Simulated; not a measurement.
Reactions of `CN[SiH2]NC`.

Computed with an electronic-structure code on PBE0-D4/def2-TZVP structures; ΔE is electronic, products minus reactants. CCSD(T)/CBS adds triple-zeta CCSD(T) − MP2 to the extrapolated MP2 energy (def2 sets, frozen cores). This one scheme is used for every species. def2 core potentials past Kr. For In outer-core shells are correlated without core-valence functions, which leaves a few kJ/mol of doubt a bond. Each species was taken in one conformer, which may not be the lowest.

```csv
reaction,MP2/CBS(def2) (kcal/mol),CCSD(T)/CBS(def2) (kcal/mol)
`CN[SiH2]NC` → `CNNC` + `[SiH2]`,125.1,117.6
`CN[SiH2]NC` → `CC(N)N[SiH3]`,15.8,15.2
`CN[SiH2]NC` + `C=N[SiH2]F` → `C=N[SiH2]NC` + `CN[SiH2]F`,-1.9,-1.7
`CN[SiH2]NC` + `[OH][InH][F]` → `CN[SiH2]F` + `C[NH][InH][OH]`,-11.1,-10.5
`CN[SiH2]NC` → `NCC[SiH2]N`,5.2,5.4
`CN[SiH2]NC` + NH₃ → `CN[SiH2]N` + CH₃NH₂,1.2,1.0
`CN[SiH2]NC` + `NCBCl` → `CN[SiH2]CN` + `CNBCl`,-15.7,-15.8
`CN[SiH2]NC` + `CC(C)N` → `CCC(C)N` + `CN[SiH2]N`,-9.6,-9.1
`CN[SiH2]NC` + H₂S → CH₃SH + `CN[SiH2]N`,-7.1,-6.3
`CN[SiH2]NC` + H₂ → `CN[SiH3]` + CH₃NH₂,13.2,11.4
```

Largest T1 diagnostic: 0.017, for `[OH][InH][F]`.

Wall times of runs on species here (2 to 16 atoms): PBE0-D4/def2-TZVP relaxation (22 runs), 0.15 to 63 s each; PBE0-D4/def2-TZVP vibrational analysis (15 runs), 0.15 s to 4 min each. They ran on 2 to 4 threads of various AMD EPYC, Arm Neoverse and Intel Xeon processors (where recorded). Some hosts were shared, so the times are rough. The program was a development build.
